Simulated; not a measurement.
Reactions of B₂FH₅OSi (`B[SiH2]OBF`).

Computed with an electronic-structure code on PBE0-D4/def2-TZVP structures; ΔE is electronic, products minus reactants. CCSD(T)/CBS adds triple-zeta CCSD(T) − MP2 to the extrapolated MP2 energy (def2 sets, frozen cores). This one scheme is used for every species. DFT in def2-TZVPP. For Ge outer-core shells are correlated without core-valence functions, which leaves a few kJ/mol of doubt a bond. Scalar relativity is left out up to krypton. One conformer a species, not always the lowest.

```
                                                          reaction  CCSD(T)/CBS(def2) (kJ/mol)
`B[SiH2]OBF` + `[NH2][GeH2][OH]` → `[NH2][GeH2][O]BF` + `B[SiH2]O`                         -11
                           `B[SiH2]OBF` + H₂O → `B[SiH2]O` + `OBF`                           ?
                     `B[SiH2]OBF` + `COCN` → `BNCOC` + `FBO[SiH3]`                        -170
            `B[SiH2]OBF` + `C[SiH2]N` → `B[SiH2][SiH](C)N` + `OBF`                           ?
     `B[SiH2]OBF` + `[NH2][AlH2]` → `[NH2][AlH][BH]F` + `B[SiH2]O`                         196
                     `B[SiH2]OBF` + `CNC` → `CN(C)BF` + `B[SiH2]O`                           5
```

Task: Fill in the missing values. (An estimate is asked.)

Result: the program gave: `B[SiH2]OBF` + H₂O → `B[SiH2]O` + `OBF`: +5.5 kJ/mol; `B[SiH2]OBF` + `C[SiH2]N` → `B[SiH2][SiH](C)N` + `OBF`: +77.2 kJ/mol.

Largest T1 diagnostic: 0.014, for `[NH2][AlH][BH]F`.

Wall times of runs on species here (3 to 15 atoms): PBE0-D4/def2-TZVPP single point (15 runs), 0.2 to 3.7 s each; PBE0-D4/def2-TZVP vibrational analysis (12 runs), 0.8 s to 2.2 min each. They ran on 2 to 4 threads of various AMD EPYC, Arm Neoverse and Intel Xeon processors (where recorded). Some hosts were shared, so the times are rough. The program was a development build.
